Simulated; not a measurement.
The cluster B₈C₂, relaxed as a singlet with RKS PBE0-D4/def2-SVP, starting from the GFN2-xTB geometry. Force threshold 0.02 eV/Å.

The restricted singlet is unstable towards broken spin symmetry in Hartree–Fock (as tested in another run); at PBE0-D4/def2-SVP this wasn't settled. Another isomer (singlet) lies 3.00 eV lower at PBE0-D4/def2-TZVP; other spin states weren't run for this one.

Start:

```xyz
10

B     1.595   -1.748    0.629
B    -1.533    1.818   -0.524
B    -1.379   -0.735   -1.808
B     1.811   -0.547    1.534
B    -1.838    0.671   -1.471
B     0.728   -2.214   -0.524
B     0.381    1.712    1.349
B    -0.399   -1.819   -1.442
C    -0.674    2.135    0.516
C     1.309    0.727    1.741
```

Task: Estimate the energy that the relaxation releases and the steps that it takes.

Result: 50.2 kcal/mol, in 33 steps; 73 s on 4 threads of Arm Neoverse V1 on a shared host. The force fell under the threshold at step 11, but the optimiser went on and released 1.392 eV more. No frequencies were taken in this run, so the end may be a saddle point.

Task: Does the start keep its bonding and symmetry?

Result: Bonds formed: B1–C10, B2–B7, B3–B6, B5–B6 (atoms count from 1). Point group C2v at the start, Cs at the end, both within 0.05 Å.

Task: Predict the relaxed structure.

Result: 
```xyz
10

B     1.021   -0.808    0.582
B    -1.007    1.455   -0.200
B    -1.307   -1.150   -1.984
B     2.026   -0.568    1.740
B    -1.147    0.101   -1.111
B     0.057   -1.305   -0.681
B     0.264    1.623    1.188
B    -0.404   -2.345   -1.740
C    -0.710    2.478    0.682
C     1.208    0.519    1.524
```
Bond lengths: 9 × B–B 1.52 to 1.90 Å; 5 × B–C 1.38 to 1.64 Å.
